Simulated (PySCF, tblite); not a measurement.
Isomers of C7H9F3O. All values are computed: GFN2-xTB (tblite) harmonic vibrations without scaling, gas phase. The method is semi-empirical: single wavenumbers can be off by several per cent or more. One conformer each.

Electronic energies: PBE0/pcSseg-1 single points on the GFN2-xTB geometries (PySCF, gas phase).

```tsv
SMILES	electronic energy, lowest = 0 (kJ/mol)
C[C@@]1(C(=O)F)CC[C@@H](F)[C@H]1F	0.0
C=CC/C(=C\C(F)(F)F)CO	147.5
FC(F)[C@@H]1[C@H]2O[C@H]2CC[C@H]1F	95.0
```

Task: How do GFN2-xTB zero-point energies change the relative energies?

Result: 
| SMILES | ZPE (kJ/mol) | of it from modes above 1550 cm⁻¹ | electronic (kJ/mol) | with ZPE, lowest = 0 (kJ/mol) | lowest mode (cm⁻¹) | rings |
| --- | --- | --- | --- | --- | --- | --- |
| C[C@@]1(C(=O)F)CC[C@@H](F)[C@H]1F | 396.7 | 173.2 | 0.0 | 0.0 | 18 | 1 |
| FC(F)[C@@H]1[C@H]2O[C@H]2CC[C@H]1F | 400.4 | 160.0 | 95.0 | 98.7 | 58 | 2 |
| C=CC/C(=C\C(F)(F)F)CO | 384.9 | 186.5 | 147.5 | 135.7 | 27 | 0 |

The zero-point energies span 15.5 kJ/mol, from `C=CC/C(=C\C(F)(F)F)CO` to `FC(F)[C@@H]1[C@H]2O[C@H]2CC[C@H]1F`. The order is unchanged.

Task: And how do the electronic energies of GFN2-xTB itself compare?

Result: `C[C@@]1(C(=O)F)CC[C@@H](F)[C@H]1F` 0.0; `FC(F)[C@@H]1[C@H]2O[C@H]2CC[C@H]1F` 35.3; `C=CC/C(=C\C(F)(F)F)CO` 180.3 kJ/mol, lowest = 0. Against the energies above, taken from the same isomer `C[C@@]1(C(=O)F)CC[C@@H](F)[C@H]1F`, the largest difference is 59.7 kJ/mol.

Wall times with 20 atoms in the input, where recorded: PBE0/pcSseg-1 NMR shielding in PySCF (3 runs), 49 s to 2.5 min each. They ran on one thread of Arm Neoverse V2 (where recorded). The times give a sense of scale. Some hosts were shared with other jobs, which can slow a run.
